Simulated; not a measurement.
Reactions of C₂H₅FGeSi, SMILES `F[SiH2]C#[C][GeH3]`.

Gas-phase electronic energies from the program, PBE0-D4/def2-TZVP geometries. CCSD(T)/CBS adds triple-zeta CCSD(T) − MP2 to the extrapolated MP2 energy (def2 sets, frozen cores). This one scheme is used for every species. DFT in def2-TZVPP. Elements past krypton have def2 core potentials. For Ge, I, Sn outer-core shells are correlated without core-valence functions, which leaves a few kJ/mol of doubt a bond. Scalar relativity is left out up to krypton. Each species was taken in one conformer, which may not be the lowest.

```
                                                                               reaction  PBE-D4 (kcal/mol)  CCSD(T)/CBS(def2) (kcal/mol)
                                 `F[SiH2]C#[C][GeH3]` + HI → `F[SiH2]I` + `C#[C][GeH3]`              -10.8                         -11.0
 `F[SiH2]C#[C][GeH3]` + `[SiH2]1[S][SnH2]1` → `[SiH3]C#[C][GeH3]` + `F[SiH]1[S][SnH2]1`               -1.0                           0.7
`F[SiH2]C#[C][GeH3]` + `[SiH3][SiH2][SiH3]` → `[SiH3][SiH2][SiH2][GeH3]` + `C#C[SiH2]F`               -3.9                          -1.7
    `F[SiH2]C#[C][GeH3]` + `[SiH3]C[SiH2]Cl` → `F[SiH2]C[SiH2]Cl` + `[SiH3]C#[C][GeH3]`               -0.5                          -0.6
                             `F[SiH2]C#[C][GeH3]` + `BO` → `O[BH][GeH3]` + `C#C[SiH2]F`                4.9                           6.9
        `F[SiH2]C#[C][GeH3]` + `C=CN[SiH2]Cl` → `C=C[N]([GeH3])[SiH2]Cl` + `C#C[SiH2]F`                3.3                           1.3
                 `F[SiH2]C#[C][GeH3]` + `O[SiH2]O` → `O[SiH](O)C#[C][GeH3]` + `F[SiH3]`               -0.4                          -0.5
                    `F[SiH2]C#[C][GeH3]` + `[SiH3]S` → `[SiH3][S][GeH3]` + `C#C[SiH2]F`               -8.5                          -7.9
                                  `F[SiH2]C#[C][GeH3]` + H₂ → `C#[C][GeH3]` + `F[SiH3]`                6.5                           5.6
                          `F[SiH2]C#[C][GeH3]` + `O=CO` → `O=CO[SiH2]F` + `C#[C][GeH3]`               -9.2                         -12.8
```

Largest T1 diagnostic: 0.016, for `O=CO`.

Wall times of runs on species here (2 to 14 atoms): PBE0-D4/def2-TZVPP single point (24 runs), 0.05 to 9 s each on 2 to 8 threads, plus one NVIDIA H100 GPU for 2 of the runs; PBE-D4/def2-TZVPP single point (24 runs), 0.1 to 7 s each on 2 to 8 threads, plus one NVIDIA H100 GPU for 2 of the runs; CCSD(T)/def2-TZVPP single point (24 runs), 0.1 s to 4.2 min each on 2 to 8 threads, plus one NVIDIA H100 GPU for 3 of the runs; PBE0-D4/def2-TZVP vibrational analysis (22 runs), 0.15 s to 9 min each on 2 to 8 threads. They ran on various AMD EPYC, Arm Neoverse and Intel Xeon processors (where recorded). Some hosts and some GPUs were shared, and the program was a development build.
